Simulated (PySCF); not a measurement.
A PySCF script (with the pyscf-properties extension) for the NMR shieldings of `C[O][Ge@@H]([CH2][GeH3])[O][SiH3]`, C₂H₁₂Ge₂O₂Si, on a GFN2-xTB geometry:

```python
import basis_set_exchange as bse
import numpy as np
from pyscf import gto, dft
from pyscf.prop import nmr

atoms = """
C    -0.494255    2.674754    0.053282
O    -1.072513    1.417076   -0.210739
Ge   -0.354883    0.100288   -1.126522
C     1.516147   -0.277744   -0.584073
Ge    1.793171   -0.438468    1.353528
O    -1.426812   -1.206158   -0.795701
Si   -1.919532   -2.169219    0.419632
H     0.532315    2.581720    0.422592
H    -1.103052    3.154981    0.820986
H    -0.488821    3.302631   -0.840589
H    -0.558954    0.321449   -2.618432
H     1.822472   -1.203250   -1.069503
H     2.150181    0.516968   -0.979014
H     3.248832   -0.736097    1.587262
H     0.994736   -1.534990    1.968932
H     1.497347    0.836889    2.076212
H    -2.150347   -1.400010    1.643915
H    -3.132259   -2.765350   -0.130720
H    -0.863576   -3.166220    0.649545
"""
names = dict.fromkeys(["C", "O", "Ge", "Si", "H"], "pcSseg-1")
basis = {el: gto.basis.parse(bse.get_basis(n, elements=[el], fmt="nwchem")) for el, n in names.items()}
mol = gto.M(atom=atoms, basis=basis, charge=0, verbose=0)
mf = dft.RKS(mol, xc="PBE0")
mf.grids.level = 2
mf.grids.alignment = dft.numint.BLKSIZE   # the property module wants whole blocks of grid points
mf.conv_tol = 1e-9
mf.kernel()

calc = nmr.RKS(mf)   # GIAO
C = mf.mo_coeff
Co = C[:, mf.mo_occ > 0]
resp = mf.gen_response(singlet=True, hermi=2)
def vind(x):   # induced exchange potential for any number of trial vectors
    d = np.einsum("pi,xij,qj->xpq", C, 2 * x.reshape(-1, C.shape[1], Co.shape[1]), Co, optimize=True)
    return np.einsum("xpq,pi,qj->xij", resp(d - d.transpose(0, 2, 1)), C, Co, optimize=True).ravel()
mo1, _ = nmr.rhf.solve_mo1(calc, with_cphf=vind)
sigma = calc.kernel(mo1)
for i, s in enumerate(sigma):   # ppm
    w = np.linalg.eigvalsh((s + s.T) / 2)
    print("%2d %-2s iso %8.1f  s11 %8.1f  s22 %8.1f  s33 %8.1f" % (i, mol.atom_pure_symbol(i), w.mean(), *w))
```

Question: What does it print?

Answer: 
```
 0 C  iso    132.0  s11    105.4  s22    106.7  s33    184.0
 1 O  iso    309.2  s11    254.0  s22    307.0  s33    366.6
 2 Ge iso   1291.2  s11   1227.6  s22   1298.3  s33   1347.7
 3 C  iso    190.2  s11    181.4  s22    186.8  s33    202.5
 4 Ge iso   1569.5  s11   1504.9  s22   1524.0  s33   1679.6
 5 O  iso    305.1  s11    229.1  s22    317.3  s33    369.0
 6 Si iso    387.4  s11    344.9  s22    358.4  s33    458.9
 7 H  iso     27.9  s11     22.2  s22     27.9  s33     33.7
 8 H  iso     27.6  s11     23.4  s22     24.6  s33     34.9
 9 H  iso     27.9  s11     23.4  s22     24.9  s33     35.4
10 H  iso     26.0  s11     19.3  s22     20.0  s33     38.8
11 H  iso     31.3  s11     25.8  s22     28.7  s33     39.5
12 H  iso     31.3  s11     25.8  s22     28.6  s33     39.5
13 H  iso     27.9  s11     20.8  s22     22.2  s33     40.6
14 H  iso     27.9  s11     20.5  s22     24.1  s33     39.1
15 H  iso     27.9  s11     20.6  s22     24.3  s33     38.9
16 H  iso     26.5  s11     23.1  s22     25.3  s33     31.1
17 H  iso     26.6  s11     22.5  s22     24.4  s33     32.8
18 H  iso     26.5  s11     22.6  s22     25.6  s33     31.2
```

These numbers come from an equivalent density-fitted implementation of the same equations, which agrees with the script to about 0.01 ppm for H and up to a few tenths of a ppm for heavy atoms, so last digits may differ.

Relativistic effects, spin–orbit coupling among them, are left out; they matter for Ge and for the light atoms bonded to it.

Size and cost of the density-fitted run: 234 basis functions, 85 s wall time on 1 thread of an Arm Neoverse V1, shared host; peak memory 1.1 GiB.
